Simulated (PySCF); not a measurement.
Structure problem from calculated spectra and properties.

Elements present: C, F, H, O and Si. Monoisotopic mass: 136.0356 u.

* UV, strongest line: among the 8 lowest singlet transitions: S7 at 8.41 eV (147 nm, f = 0.169) [TDDFT CAM-B3LYP/def2-SVPD]
* 1H NMR: chemical shifts (computed TMS as zero) by class: 5.37 (1 H), 5.05 (2 H), 1.36 (6 H) ppm [GIAO PBE0/pcSseg-1]
* 13C NMR: chemical shifts (computed TMS as zero) by class: 184.4 (1 C), 69.1 (1 C), 23.8 (2 C) ppm [GIAO PBE0/pcSseg-1]
* Triplet: lowest triplet excitation (Tamm–Dancoff): 4.28 eV [TDA CAM-B3LYP/def2-SVPD]
* NMR, other nuclei: isotropic shieldings of nuclei other than C and H, by class: -170 (1 O), 61 (1 O), 398 (1 F), 371 (1 Si) ppm [GIAO PBE0/pcSseg-1]
* Rotational structure: rotational constants A, B, C: 2.837, 0.933, 0.840 GHz [GFN2-xTB]

Gas-phase values; electronic properties from PySCF, density fitting. Levels stand in brackets. The structure is a single GFN2-xTB conformer in the gas phase; no vibrational or solvent corrections. Each NMR value is the plain mean over a class of atoms that symmetry, rotation or inversion makes alike.

Task: Which formula fits the mass and the elements?

Result: C4H9FO2Si (calculated 136.0356). No other formula that holds each of these elements comes within 0.0003 u with a fitting electron parity and a possible valence count.

Task: Propose a structure and show how it fits.

Result: Numbering: `[CH3:1][CH:2]([CH3:3])[O:4][C:5](=[O:6])[SiH2:7][F:8]`. Its formula, C4H9FO2Si, gives 1 degree of unsaturation: 0 rings and 1 π bond in the structure found. 4 carbons fall into 3 classes; from least to most shielded: carbonyl carbon [C5] (184.4 ppm), sp3 carbon bound to oxygen [C2] (69.1 ppm), methyl carbon [C1/C3] (23.8 ppm, 2 C). Hydrogen classes from least to most shielded: 1 H on an sp3 carbon bound to oxygen, C2 (5.37 ppm), 2 H on a fluorine-bound silicon, Si7 (5.05 ppm), 6 H on 2 methyl carbons, C1/C3 (1.36 ppm, a mean of values up to 0.9 ppm apart in this geometry). The other shieldings belong to: -170 ppm, carbonyl oxygen [O6]; 61 ppm, oxygen singly bound to a carbonyl carbon [O4]; 398 ppm, silicon-bound fluorine [F8]; 371 ppm, fluorine-bound silicon [Si7]. The optimised geometry has point group C1 and is an asymmetric top. Structure: `CC(C)OC(=O)[SiH2]F`. Computed isomers that give other values at the same levels: `COC[SiH2]O/C=C\F` (13C chemical shifts (computed TMS as zero) by class: 144.2 (1 C), 134.4 (1 C), 65.7 (1 C), 63.4 (1 C) ppm); `OCC[SiH2]O/C=C\F` (13C chemical shifts (computed TMS as zero) by class: 143.3 (1 C), 134.5 (1 C), 62.9 (1 C), 21.8 (1 C) ppm); `CO[C@@H]1C[C@H](F)[SiH2]O1` (13C chemical shifts (computed TMS as zero) by class: 108.6 (1 C), 90.6 (1 C), 56.5 (1 C), 46.2 (1 C) ppm). The assignments are read from this structure; whether some other isomer fits the data as well wasn't checked.

Shape of the structure used: `[CH3:1][CH:2]([CH3:3])[O:4][C:5](=[O:6])[SiH2:7][F:8]`: C1–C2–O4–C5 -154°, C2–O4–C5–O6 1°, O4–C5–Si7–F8 46°.

Wall time of the runs with 17 atoms in the input: PBE0/pcSseg-1 NMR shielding (4 runs), 31 s to 1.9 min each; TDDFT CAM-B3LYP/def2-SVPD, 3.3 min. They ran on one thread of Arm Neoverse V1 or Intel Xeon at 2.5 GHz (where recorded). This isn't a like-for-like benchmark. Some hosts were shared with other jobs, which can slow a run.
